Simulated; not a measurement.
One geometry of Ru3(CO)9Te2 (Te₂Ru₃C₉O₉), several levels of theory.

```yaml
crystal:
  periodic: [false, false, false]
  atoms:
    - {symbol: Ru, position_ang: [-0.483380, 0.929394, -0.797245]}
    - {symbol: C, position_ang: [-2.358864, 1.179417, -0.796409]}
    - {symbol: O, position_ang: [-3.503812, 1.351928, -0.891080]}
    - {symbol: C, position_ang: [-0.171742, 0.720803, -2.652124]}
    - {symbol: O, position_ang: [-0.071823, 0.635453, -3.806502]}
    - {symbol: C, position_ang: [-0.080067, 2.770984, -0.775446]}
    - {symbol: O, position_ang: [0.144958, 3.909425, -0.788936]}
    - {symbol: Ru, position_ang: [1.798840, -0.867874, -0.834902]}
    - {symbol: C, position_ang: [2.788790, -2.153329, 0.099491]}
    - {symbol: O, position_ang: [3.408403, -2.939790, 0.685972]}
    - {symbol: C, position_ang: [1.810726, -1.777050, -2.509367]}
    - {symbol: O, position_ang: [1.838520, -2.346954, -3.517550]}
    - {symbol: C, position_ang: [3.230099, 0.294954, -1.316464]}
    - {symbol: O, position_ang: [4.096045, 1.004724, -1.613304]}
    - {symbol: Ru, position_ang: [-1.222844, -0.197235, 1.774501]}
    - {symbol: C, position_ang: [-1.562367, 1.362713, 2.814684]}
    - {symbol: O, position_ang: [-1.771632, 2.315073, 3.440277]}
    - {symbol: C, position_ang: [-0.755869, -1.362477, 3.164540]}
    - {symbol: O, position_ang: [-0.457768, -2.073669, 4.031606]}
    - {symbol: C, position_ang: [-3.060186, -0.694154, 1.696403]}
    - {symbol: O, position_ang: [-4.174998, -1.008808, 1.674319]}
    - {symbol: Te, position_ang: [1.273967, 0.728416, 1.287668]}
    - {symbol: Te, position_ang: [-0.714985, -1.781903, -0.370125]}
basis:
  gaussian: {orbitals: def2-SVP, initial_orbitals: start.molden}
hamiltonian: {xc: pbe}
correlation: {method: rpa}
scf: {omitted_lower_state_checks: [starts]}
```

The file start.molden holds the orbitals of an earlier run on this structure, at another level or in another basis.

```sh
$ dft run in.yaml --threads 2 --pin off --events-out ev --progress --plain --max-ram 32768MiB --backend cuda --devices 0, --max-vram 18GiB
```

Output, abridged:

```
Functional definition: PBE
  name "PBE"
  cite "Perdew, Burke & Ernzerhof, Phys. Rev. Lett. 77, 3865 (1996) doi:10.1103/PhysRevLett.77.3865"
  parent pbe
  parameter kappa = 0.804
  parameter beta = 0.06672455060314922
  exchange = pbe_x(kappa = kappa, mu = beta*pi^2/3)
  correlation = pbe_c(beta = beta)
these checks for a lower state are left out or cut short: starts
4110 factors; integrals over basis functions are off by at most 1.3e-3 eV
mean field evaluation 1: about -50054.8680 eV, gradient 3.5e1 eV
mean field evaluation 2: about -50056.0081 eV, gradient 1.4e0 eV
mean field evaluation 4: about -50056.0162 eV, gradient 1.3e-1 eV
mean field evaluation 8: about -50056.0162 eV, gradient 1.7e-5 eV
mean field -50056.01622982 eV, -1839.5246672594 hartree, gradient 1.2e-6 eV, S^2 0.000000; 0 other end points of the search recorded, 0 dependent functions left out
26 core orbitals not correlated: weight in the atoms' cores, before any rotation towards them, 1.000 or more for the frozen orbitals, at most 0.000 for the correlated occupied ones
reference -49795.84851260 eV, -1829.9636799996 hartree; 85, 85 occupied and 286, 286 virtual orbitals, 4110 factors
Total energy: -49967.87971737 eV, -1836.2857101679 hartree
Checks for a lower state left out: starts
```

Run time 11 s (2 threads of AMD EPYC 7R13 on a shared host and a share (18 GiB) of an NVIDIA H100 80GB HBM3), peak host memory 2.3 GiB.

First input, but with `gaussian: {orbitals: def2-TZVP, fitting: {mean_field: def2-universal-jkfit}, initial_orbitals: start.molden}`, `hamiltonian: {xc: pbe, dispersion: d4}`, `output: {forces: true, orbitals: {seedname: orbitals}}` and without the key `correlation` (abridged; 7 s):

```
Functional definition: PBE
mean field -50090.63911955 eV, -1840.7970349889 hartree, gradient 6.6e-5 eV, S^2 0.000000
Total energy: -50092.43757428 eV, -1840.8631269810 hartree
Atom 0 force     0.005498    -0.012009    -0.009658 eV/Å
Atom 1 force    -0.499579     0.083603    -0.069209 eV/Å
Atom 2 force     0.542835    -0.082849     0.053049 eV/Å
Atom 3 force     0.019356    -0.022240    -0.506180 eV/Å
Atom 4 force    -0.041680     0.037685     0.545406 eV/Å
Atom 5 force     0.087930     0.451161    -0.007222 eV/Å
Atom 6 force    -0.095918    -0.508214     0.010949 eV/Å
Atom 7 force    -0.009197    -0.029077     0.068714 eV/Å
Atom 8 force     0.278040    -0.329161     0.227452 eV/Å
Atom 9 force    -0.297589     0.368205    -0.266888 eV/Å
Atom 10 force     0.025362    -0.246523    -0.416148 eV/Å
Atom 11 force    -0.021077     0.273111     0.474897 eV/Å
Atom 12 force     0.368990     0.289752    -0.117676 eV/Å
Atom 13 force    -0.398965    -0.331243     0.139967 eV/Å
Atom 14 force     0.057398    -0.050207     0.028852 eV/Å
Atom 15 force    -0.087336     0.404229     0.276355 eV/Å
Atom 16 force     0.100391    -0.452673    -0.290871 eV/Å
Atom 17 force     0.101585    -0.287641     0.378612 eV/Å
Atom 18 force    -0.130683     0.329269    -0.414285 eV/Å
Atom 19 force    -0.472841    -0.140184     0.007031 eV/Å
Atom 20 force     0.531781     0.151960     0.001101 eV/Å
Atom 21 force    -0.152973    -0.085363    -0.161742 eV/Å
Atom 22 force     0.088670     0.188409     0.047493 eV/Å
Dipole moment:     0.109337    -0.139516     0.153510 e Å
Checks for a lower state left out: starts
```

The first input with `hamiltonian: {xc: pbe0, dispersion: d4}`, `output: {orbitals: {seedname: orbitals}}` and without the key `correlation` (abridged; 9 s):

```
Functional definition: PBE0
mean field -50049.82475571 eV, -1839.2971347825 hartree, gradient 1.5e-5 eV, S^2 0.000000
Total energy: -50051.42950054 eV, -1839.3561080676 hartree
Checks for a lower state left out: starts
```

The first input with `gaussian: {orbitals: STO-3G}`, `hamiltonian: {xc: hf}`, `output: {orbitals: {seedname: orbitals}}` and without the key `correlation` (abridged; 6.5 s):

```
Functional definition: HF
mean field -742573.01289641 eV, -27289.0548898769 hartree, gradient 1.9e-5 eV, S^2 0.000000
Total energy: -742573.01289641 eV, -27289.0548898769 hartree
Checks for a lower state left out: starts
```

Geometry: PBE-D4/def2-SVP.

In the def2 sets Ru, Te take a core potential, while STO-3G treats all electrons; there is no spin–orbit coupling. Correlated methods freeze 26 core orbitals; core or outer-core shells of Ru, Te are correlated, in sets that lack core-valence functions. Single mean-field runs in def2-TZVP are fitted with def2-universal-jkfit.
